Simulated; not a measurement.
All-electron atom: Ac II in [Rn] 7s2. Calculated with a radial shooting solver on a logarithmic mesh with Libxc functionals: non-relativistic Kohn-Sham, BLYP, spin-polarised, spherical densities, point nucleus; relativity is left out, which matters for an element this heavy.

Local quantities along the radius. ELF = 1/(1 + alpha^2) is the electron localisation function; alpha = (tau - tau_W)/tau_unif compares the Pauli kinetic energy density with that of the uniform gas (summed over spins).

```
   r/bohr * ELF (the largest magnitude, 1, reaches the edge; | marks zero)
 0.001473 |                                                      *
 0.001729 |                                                      *
 0.002029 |                                                      *
 0.002381 |                                                      *
 0.002794 |                                                      *
 0.003279 |                                                      *
 0.003848 |                                                      *
 0.004515 |                                                      *
 0.005299 |                                                      *
 0.006218 |                                                      *
 0.007297 |                                                     *
 0.008563 |                                                     *
  0.01005 |                                                    *
  0.01179 |                                                 *
  0.01384 |                                            *
  0.01624 |                                   *
  0.01906 |                         *
  0.02236 |                   *
  0.02625 |                  *
   0.0308 |                      *
  0.03614 |                             *
  0.04241 |                                    *
  0.04977 |                                      *
  0.05841 |                                   *
  0.06854 |                            *
  0.08044 |                     *
  0.09515 |                     *
   0.1117 |                            *
    0.131 |                                   *
   0.1538 |                                    *
   0.1805 |                           *
   0.2118 |                 *
   0.2485 |                    *
   0.2916 |                               *
   0.3422 |                                       *
   0.4016 |                                     *
   0.4713 |                         *
   0.5531 |              *
    0.649 |                    *
   0.7616 |                                   *
   0.8938 |                                      *
    1.049 |                             *
    1.231 |                 *
    1.444 |                 *
    1.695 |                              *
    1.989 |                                       *
    2.334 |                                 *
    2.739 |               *
    3.215 |       *
    3.772 |            *
    4.427 |                                    *
    5.195 |                                                   *
    6.097 |                                                      *
    7.154 |                                                      *
    8.396 |                                                      *
    9.853 |                                                      *
    11.56 |                                                      *
```

On this mesh the ELF has minima near r = 0.026, 0.095, 0.21, 0.55, 1.2, 3.2 bohr, which separate the shells, and maxima near 0.050 (0.71), 0.15 (0.67), 0.34 (0.72), 0.89 (0.71), 2.0 (0.73).

Time and hardware: the run behind this took 0.26 s of wall time on one thread (processor not recorded).
